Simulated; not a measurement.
Reactions of C2H6BFS, SMILES `FCCBS`.

Program: an electronic-structure code. Geometries: PBE0-D4/def2-TZVP. ΔE: electronic, gas phase. CBS: MP2 limit from def2 TZ/QZ plus the TZ coupled-cluster correction, frozen cores. This one scheme is used for every species. Functionals use def2-TZVPP. For Br, Ga outer-core shells are correlated without core-valence functions, which leaves a few kJ/mol of doubt a bond. Scalar relativity is left out up to krypton. Each species was taken in one conformer, which may not be the lowest.

| reaction | r2SCAN-D4 (kJ/mol) | CCSD(T)/CBS(def2) (kJ/mol) |
| --- | --- | --- |
| `FCCBS` + `N[SiH3]` → `[SiH3]NBS` + `CCF` | -114 | -113 |
| `FCCBS` + `C[SiH2][SiH2]C=N` → `N=CBCCF` + `C[SiH2][SiH2]S` | 27 | 25 |
| `FCCBS` + `CC(C)Br` → `CC(Br)BS` + `CCCF` | 5 | 5 |
| `FCCBS` + `O[SiH2]F` → `F[SiH2]OBS` + `CCF` | -117 | -114 |
| `FCCBS` + `BC` → `BCBS` + `CCF` | -20 | -18 |
| `FCCBS` + `N[SiH](O)F` → `N[SiH](F)OCF` + `CBS` | 13 | 20 |
| `FCCBS` + `[F][GaH2]` → `F[CH2][GaH][F]` + `CBS` | -9 | -9 |
| `FCCBS` + `BS` → `BSBS` + `CCF` | -55 | -55 |
| `FCCBS` + `CN[SiH2]Cl` → `CNBS` + `FCC[SiH2]Cl` | -54 | -52 |
| `FCCBS` + `CC(O)F` → `CC(F)OCCF` + `BS` | 81 | 80 |

Largest T1 diagnostic: 0.015, for `BSBS`.

Wall times of runs on species here: CCSD(T)/def2-TZVPP single point (26 runs), 1.5 s to 15 min each. They ran on 2 to 4 threads of various AMD EPYC, Arm Neoverse and Intel Xeon processors (where recorded), plus one NVIDIA H100 GPU for 2 of the runs. Some shared hosts and GPUs; development build.
